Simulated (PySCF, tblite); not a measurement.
Parent: `[CH2:1]1[CH2:2][S:3][CH2:4][CH2:5][PH:6]1` with P6–C1–C2–S3 -67°, C1–C2–S3–C4 65°, C2–S3–C4–C5 -65°, S3–C4–C5–P6 67°, C4H9PS.

The geometries are computed with GFN2-xTB (gas phase). One conformer each, not checked by frequencies here.

```json
{"coordinate of the parent": "C1–C2", "value": "1.518 Å"}
{"coordinate of the parent": "C2–S3", "value": "1.819 Å"}
{"coordinate of the parent": "S3–C4", "value": "1.819 Å"}
{"coordinate of the parent": "C4–C5", "value": "1.518 Å"}
{"coordinate of the parent": "C5–P6", "value": "1.863 Å"}
{"coordinate of the parent": "C1–P6", "value": "1.863 Å"}
{"coordinate of the parent": "C2–C1–P6", "value": "115.4°"}
{"coordinate of the parent": "C1–C2–S3", "value": "112.6°"}
{"coordinate of the parent": "C2–S3–C4", "value": "97.9°"}
{"coordinate of the parent": "S3–C4–C5", "value": "112.5°"}
{"coordinate of the parent": "C4–C5–P6", "value": "115.4°"}
{"coordinate of the parent": "C1–P6–C5", "value": "99.1°"}
```

How does the shared frame change in `[S:1]=[PH:2]1[CH2:3][CH2:4][S:5][CH2:6][CH2:7]1` with S1–P2–C3–C4 -179°, P2–C3–C4–S5 65°, C3–C4–S5–C6 -67°, C4–S5–C6–C7 67°, C4H9PS2? Atoms pair as C1 = C3, C2 = C4, S3 = S5, C4 = C6, C5 = C7, P6 = P2 (parent first).

```json
{"parent": "C1–C2", "relative": "C3–C4", "value in the relative": "1.519 Å", "change": "+0.001"}
{"parent": "C2–S3", "relative": "C4–S5", "value in the relative": "1.820 Å", "change": "+0.001"}
{"parent": "S3–C4", "relative": "S5–C6", "value in the relative": "1.820 Å", "change": "+0.001"}
{"parent": "C4–C5", "relative": "C6–C7", "value in the relative": "1.518 Å", "change": "0.000"}
{"parent": "C5–P6", "relative": "C7–P2", "value in the relative": "1.838 Å", "change": "-0.025"}
{"parent": "C1–P6", "relative": "C3–P2", "value in the relative": "1.839 Å", "change": "-0.024"}
{"parent": "C2–C1–P6", "relative": "C4–C3–P2", "value in the relative": "113.1°", "change": "-2.3"}
{"parent": "C1–C2–S3", "relative": "C3–C4–S5", "value in the relative": "112.0°", "change": "-0.6"}
{"parent": "C2–S3–C4", "relative": "C4–S5–C6", "value in the relative": "98.7°", "change": "+0.8"}
{"parent": "S3–C4–C5", "relative": "S5–C6–C7", "value in the relative": "112.0°", "change": "-0.5"}
{"parent": "C4–C5–P6", "relative": "C6–C7–P2", "value in the relative": "113.0°", "change": "-2.4"}
{"parent": "C1–P6–C5", "relative": "C3–P2–C7", "value in the relative": "104.3°", "change": "+5.2"}
```

Of the parent's bonds, C5–P6 and C1–P6 change most and about equally (-0.025 to -0.024 Å). Bonds of the relative outside the shared frame: S1=P2 1.926 Å. Point group Cs → Cs.

How does the shared frame change in `[O:1]=[PH:2]1[CH2:3][CH2:4][S:5][CH2:6][CH2:7]1` with O1–P2–C3–C4 178°, P2–C3–C4–S5 -65°, C3–C4–S5–C6 67°, C4–S5–C6–C7 -67°, C4H9OPS? Atoms pair as C1 = C3, C2 = C4, S3 = S5, C4 = C6, C5 = C7, P6 = P2 (parent first).

| parent | relative | value in the relative | change |
| --- | --- | --- | --- |
| C1–C2 | C3–C4 | 1.516 Å | -0.002 |
| C2–S3 | C4–S5 | 1.820 Å | +0.001 |
| S3–C4 | S5–C6 | 1.820 Å | +0.001 |
| C4–C5 | C6–C7 | 1.516 Å | -0.002 |
| C5–P6 | C7–P2 | 1.829 Å | -0.034 |
| C1–P6 | C3–P2 | 1.829 Å | -0.034 |
| C2–C1–P6 | C4–C3–P2 | 112.6° | -2.8 |
| C1–C2–S3 | C3–C4–S5 | 111.7° | -0.9 |
| C2–S3–C4 | C4–S5–C6 | 99.0° | +1.1 |
| S3–C4–C5 | S5–C6–C7 | 111.9° | -0.6 |
| C4–C5–P6 | C6–C7–P2 | 112.5° | -2.9 |
| C1–P6–C5 | C3–P2–C7 | 105.7° | +6.6 |

Of the parent's bonds, C5–P6 and C1–P6 change most and about equally (-0.034 Å). Bonds of the relative outside the shared frame: O1=P2 1.462 Å. Point group Cs → Cs.

Of two of the runs behind this (inputs of 16 atoms), the shorter took 40 s of wall time and the longer 70 s, on one thread (processor not recorded).
